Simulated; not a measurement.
## Molecular dynamics of Si16H4NF3

Input:

```yaml
crystal:
  lattice:
    - [7.67918, 0.0, 0.0]
    - [3.83959, 6.650365, 0.0]
    - [0.0, 0.0, 19.418765]
  atoms:
    - { symbol: H, position: [0.1666667, 0.1666667, 0.0514966] }
    - { symbol: H, position: [0.6666667, 0.1666667, 0.0514966] }
    - { symbol: H, position: [0.1666667, 0.6666667, 0.0514966] }
    - { symbol: H, position: [0.6666667, 0.6666667, 0.0514966] }
    - { symbol: Si, position: [0.1666667, 0.1666667, 0.1287415] }
    - { symbol: Si, position: [0.6666667, 0.1666667, 0.1287415] }
    - { symbol: Si, position: [0.1666667, 0.6666667, 0.1287415] }
    - { symbol: Si, position: [0.6666667, 0.6666667, 0.1287415] }
    - { symbol: Si, position: [-0.1666667, 0.3333333, 0.1691021] }
    - { symbol: Si, position: [0.3333333, 0.3333333, 0.1691021] }
    - { symbol: Si, position: [-0.1666667, 0.8333333, 0.1691021] }
    - { symbol: Si, position: [0.3333333, 0.8333333, 0.1691021] }
    - { symbol: Si, position: [-0.1666667, 0.3333333, 0.2901838] }
    - { symbol: Si, position: [0.3333333, 0.3333333, 0.2901838] }
    - { symbol: Si, position: [-0.1666667, 0.8333333, 0.2901838] }
    - { symbol: Si, position: [0.3333333, 0.8333333, 0.2901838] }
    - { symbol: Si, position: [0.0, 0.0, 0.3305444] }
    - { symbol: Si, position: [0.5, 0.0, 0.3305444] }
    - { symbol: Si, position: [0.0, 0.5, 0.3305444] }
    - { symbol: Si, position: [0.5, 0.5, 0.3305444] }
    - { symbol: "N", position: [0.049241, 0.89376, 0.5831867] }
    - { symbol: F, position: [-0.1199298, 0.8765412, 0.5937693] }
    - { symbol: F, position: [0.2356276, 0.7245945, 0.5937693] }
    - { symbol: F, position: [0.0320252, 1.0801444, 0.5937693] }
basis:
  ecutwfc: 420.0
kpoints:
  mp_grid: { grid: [2, 2, 1] }
hamiltonian:
  xc: pbe
  dispersion: d3bj
  pseudopotentials: { kind: paw, paw: { folder: soft_1 } }
scf:
  occupations: { method: fermi_dirac, width: 0.02 }
  lower_state_search: "off"
md:
  timestep: 0.5
  n_steps: 440
  ensemble: nve
  initial_velocities: zero
  seed: 125891
  initial_site_velocities:
    - { site: 20, velocity: [0.0, 0.0, -0.005213] }
    - { site: 21, velocity: [0.0, 0.0, -0.005213] }
    - { site: 22, velocity: [0.0, 0.0, -0.005213] }
    - { site: 23, velocity: [0.0, 0.0, -0.005213] }
  constraints: [{ sites: [0, 1, 2, 3, 4, 5, 6, 7] }]
```

Run as:

```bash
$ dft run input.yaml --threads 2 --pin off --max-ram 5120MiB --backend cpu --events-out ev --progress --plain --runs-dir out
```

It starts from an unrelaxed structure (largest force component 9.22 eV/Å).

Output, in part (step lines):

```
md step     0: t =     0.00 fs  T =    48.3 K  F+E_penalty+E_count = -13033.84518271 eV  E_kin = 0.099990 eV  conserved = -13033.74519284 eV  (26 SCF iters)
md step     1: t =     0.50 fs  T =    52.9 K  F+E_penalty+E_count = -13033.85462301 eV  E_kin = 0.109436 eV  conserved = -13033.74518661 eV  (8 SCF iters)
md step     2: t =     1.00 fs  T =    66.5 K  F+E_penalty+E_count = -13033.88279577 eV  E_kin = 0.137625 eV  conserved = -13033.74517099 eV  (9 SCF iters)
md step     3: t =     1.50 fs  T =    89.4 K  F+E_penalty+E_count = -13033.92994840 eV  E_kin = 0.184794 eV  conserved = -13033.74515440 eV  (11 SCF iters)
md step     4: t =     2.00 fs  T =   121.5 K  F+E_penalty+E_count = -13033.99636112 eV  E_kin = 0.251210 eV  conserved = -13033.74515068 eV  (11 SCF iters)
md step     5: t =     2.50 fs  T =   162.9 K  F+E_penalty+E_count = -13034.08215605 eV  E_kin = 0.336981 eV  conserved = -13033.74517519 eV  (7 SCF iters)
md step     6: t =     3.00 fs  T =   213.6 K  F+E_penalty+E_count = -13034.18706181 eV  E_kin = 0.441818 eV  conserved = -13033.74524344 eV  (3 SCF iters)
md step     7: t =     3.50 fs  T =   273.1 K  F+E_penalty+E_count = -13034.31017957 eV  E_kin = 0.564812 eV  conserved = -13033.74536749 eV  (5 SCF iters)
[... lines left out ...]
```

The steps, from the saved trajectory:

```
time (fs)  T (K)  potential energy less start (eV)  conserved less start (meV/atom)
        0     48                             0.000                             0.00
        7    818                            -1.595                            -0.09
       14    871                            -1.702                            -0.06
       21    401                            -0.731                            -0.01
       28    999                            -1.969                            -0.12
       35    424                            -0.776                             0.04
       42   1209                            -2.404                            -0.13
       49    739                            -1.430                            -0.03
       56    228                            -0.371                            -0.02
       63    467                            -0.867                            -0.04
       70    648                            -1.242                            -0.07
       77    453                            -0.838                             0.00
       84   1256                            -2.500                            -0.11
       91    808                            -1.573                            -0.05
       98    284                            -0.487                             0.00
      105   1101                            -2.180                            -0.12
      112    893                            -1.747                            -0.04
      119    767                            -1.487                            -0.05
      126    513                            -0.963                            -0.04
      133    221                            -0.357                            -0.02
      140    502                            -0.939                            -0.03
      147   1007                            -1.984                            -0.07
      154    978                            -1.924                            -0.02
      161   1395                            -2.787                            -0.13
      168    635                            -1.214                            -0.01
      175    691                            -1.330                            -0.03
      182   1389                            -2.775                            -0.09
      189    990                            -1.949                            -0.04
      196    497                            -0.928                            -0.02
      203    706                            -1.362                            -0.06
      210    474                            -0.881                            -0.04
      217    275                            -0.470                            -0.03
```

The run went to its last step. The conserved energy stayed within 0.18 meV per atom of its start (net change -0.028 meV per atom), so the integration is sound. A run of 0.22 ps of so small a system gives no equilibrium averages. Limits of this set-up: coarse k mesh, slab without dipole correction.

Mean squared displacements from the first frame to the last: H 0.00 Å², Si 0.19 Å², N 3.32 Å², F 1.69 Å².

Last frame:

```xyz
24
Lattice="7.6792 0.0000 0.0000 3.8396 6.6504 0.0000 0.0000 0.0000 19.4188" Properties=species:S:1:pos:R:3
H 1.920 1.108 1.000
H 5.759 1.108 1.000
H 3.840 4.434 1.000
H 7.679 4.434 1.000
Si 1.920 1.108 2.500
Si 5.759 1.108 2.500
Si 3.840 4.434 2.500
Si 7.679 4.434 2.500
Si 0.001 2.180 3.339
Si 3.839 2.217 3.341
Si 1.959 5.560 3.341
Si 5.719 5.562 3.341
Si -0.002 1.980 5.790
Si 3.841 2.210 5.897
Si 2.131 5.660 5.807
Si 5.548 5.659 5.805
Si 0.000 0.006 7.281
Si 3.839 -0.076 5.592
Si 1.856 3.360 5.657
Si 5.826 3.362 5.633
N 3.794 5.897 9.503
F 2.274 5.875 10.251
F 4.733 4.614 10.228
F 4.438 7.377 10.261
```

The run took 46 min on 2 threads of Arm Neoverse V1 (shared host), peak memory 1.4 GiB.
